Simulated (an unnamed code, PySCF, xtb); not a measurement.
Gas-phase reaction R1 → P1, each structure at its B3LYP-D3(BJ)/def2-TZVP stationary point, reached from a drawn start; harmonic modes at that level show minima.
R1, ClGeH7OSi (SMILES Cl.[SiH3][O][GeH3]) (charge 0, multiplicity 1):
```xyz
11

Si     1.6298    -0.1696    -0.2207
O      0.0388     0.0667     0.1571
Ge    -1.4837    -0.2647    -0.7561
H      1.9849     0.5943    -1.4406
H      2.4284     0.3012     0.9283
H      1.8883    -1.6077    -0.4710
H     -1.5266    -1.7744    -1.0356
H     -2.6008     0.1990     0.1792
H     -1.4186     0.5479    -2.0580
Cl    -0.6369     1.3130     2.9336
H     -0.3036     0.7944     1.7836
```
P1, ClGeH7OSi (SMILES [OH][GeH3].[SiH3]Cl) (charge 0, multiplicity 1):
```
atom    x (Å)    y (Å)    z (Å)
----  -------  -------  -------
Si    -1.9490  -0.0110   0.8751
Cl    -1.3005  -1.9772   0.6540
H     -3.0113  -0.0391   1.9012
H     -2.4855   0.4590  -0.4115
H     -0.8182   0.8082   1.3426
O      0.3654   0.0338  -1.3456
Ge     1.9629   0.3317  -0.5775
H      0.1050  -0.8928  -1.2941
H      2.1595   1.8455  -0.7111
H      1.9174  -0.1063   0.8986
H      3.0544  -0.4519  -1.3316
```

```
level                                                     reaction energy (meV)  minus MP2/CBS(def2-TZVPPD, def2-QZVPPD) + ΔCCSD(T)/def2-TZVPPD
--------------------------------------------------------  ---------------------  --------------------------------------------------------------
GFN1-xTB                                                                   73.1                                                           -88.2
GFN2-xTB                                                                  162.4                                                             1.0
HF/def2-SVPD                                                              135.3                                                           -26.0
HF/def2-TZVPPD                                                            195.8                                                            34.5
PBE/def2-TZVPPD                                                            90.7                                                           -70.7
PBE-D4/def2-TZVPPD                                                         92.0                                                           -69.3
BLYP/def2-TZVPPD                                                          178.5                                                            17.1
revPBE/def2-TZVPPD                                                         68.2                                                           -93.2
r2SCAN-D3(BJ)/def2-TZVPPD                                                 134.3                                                           -27.0
r2SCAN-D4/def2-TZVPPD                                                     135.1                                                           -26.3
B3LYP/def2-TZVPPD                                                         186.7                                                            25.4
B3LYP-D3(BJ)/def2-TZVPPD                                                  179.1                                                            17.7
PBE0-D3(BJ)/def2-TZVPPD                                                   102.6                                                           -58.8
PBE0-D4/def2-TZVPPD                                                       106.4                                                           -54.9
BHLYP-D3(BJ)/def2-TZVPPD                                                  202.3                                                            41.0
M06-2X/def2-TZVPPD                                                        136.3                                                           -25.1
CAM-B3LYP-D4/def2-TZVPPD                                                  225.9                                                            64.6
wB97X-V/def2-TZVPPD                                                       137.9                                                           -23.5
CCSD/def2-SVPD                                                            167.6                                                             6.3
MP2/CBS(def2-TZVPPD, def2-QZVPPD) + ΔCCSD(T)/def2-TZVPPD                  161.3                                                             0.0
```

 The comparison column counts from a level with limits of its own.

P less R. No zero-point or thermal terms; no spin–orbit coupling. One arrangement of each flexible species, with no search for the lowest. No counterpoise correction.

Correlated levels freeze the cores. In cc and def2 sets filled d and f shells under p-block atoms count as core. CBS(a, b) extrapolates the correlation energy as X⁻³ and adds the Hartree–Fock energy of set b.

The values were computed with the unnamed code; PySCF for M06-2X and the D3/D4 terms; xtb for the GFN methods. No computed number here is a measurement.
